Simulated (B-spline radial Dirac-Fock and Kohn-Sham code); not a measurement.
**Two-hole binding energies of Bk⁴¹⁺**

System: berkelium as Bk⁴¹⁺ in the configuration [Kr] 4d10 4f10.

Input file task.json (cfg lists n, l and occupation; rrms is the nuclear radius in fm):

```json
{"items": [{
  "Z": 97,
  "q": 41,
  "cfg": [[1, 0, 2], [2, 0, 2], [2, 1, 6], [3, 0, 2], [3, 1, 6], [3, 2, 10], [4, 0, 2], [4, 1, 6], [4, 2, 10], [4, 3, 10]],
  "A": 247,
  "rrms": 5.8153,
  "do": ["binding", "quiet", "double"]
}]}
```

Command: `python xray_run.py task.json out`

Model: Dirac-Fock ΔSCF + Breit + QED. Program: a radial finite-basis atomic code. U is the two-hole binding energy less the two single-hole energies, the effective repulsion of the holes after relaxation. Each two-hole energy is an average over J within one jj subconfiguration.

| holes | E(a) (eV) | E(b) (eV) | E(ab) (eV) | U (eV) |
| --- | --- | --- | --- | --- |
| 1s⁻¹ 2p1/2⁻¹ | 133171.6 | 25975.6 | 159895.2 | 748.0 |
| 1s⁻¹ 3p1/2⁻¹ | 133171.6 | 7714.4 | 141143.5 | 257.5 |
| 1s⁻¹ 3d5/2⁻¹ | 133171.6 | 5693.9 | 139053.2 | 187.7 |
| 2s⁻² | 26867.5 | 26867.5 | 54133.9 | 399.0 |
| 2s⁻¹ 2p1/2⁻¹ | 26867.5 | 25975.6 | ? | ? |
| 2s⁻¹ 3p1/2⁻¹ | 26867.5 | 7714.4 | 34779.6 | 197.8 |
| 2p1/2⁻¹ 3d5/2⁻¹ | 25975.6 | 5693.9 | 31857.6 | 188.0 |
| 2p3/2⁻¹ 3p1/2⁻¹ | 21035.3 | 7714.4 | 28946.7 | 197.0 |
| 2p3/2⁻¹ 3d3/2⁻¹ | 21035.3 | 5922.1 | 27152.0 | 194.6 |
| 2p3/2⁻¹ 3d5/2⁻¹ | 21035.3 | 5693.9 | 26910.7 | 181.4 |
| 3p1/2⁻¹ 3p3/2⁻¹ | 7714.4 | 6542.1 | 14393.1 | 136.6 |
| 3d3/2⁻² | 5922.1 | 5922.1 | 11996.9 | 152.8 |
| 4d3/2⁻² | 2399.8 | 2399.8 | 4870.4 | 70.7 |
| 4d5/2⁻² | 2336.8 | 2336.8 | 4743.0 | 69.4 |

**Question.** Give the missing two-hole energy and U.

**Answer.** E(ab) = 53232.9 eV and U = 389.8 eV.

Values without a named source are computed, but for edge energies of neutral atoms, which are taken from tables.
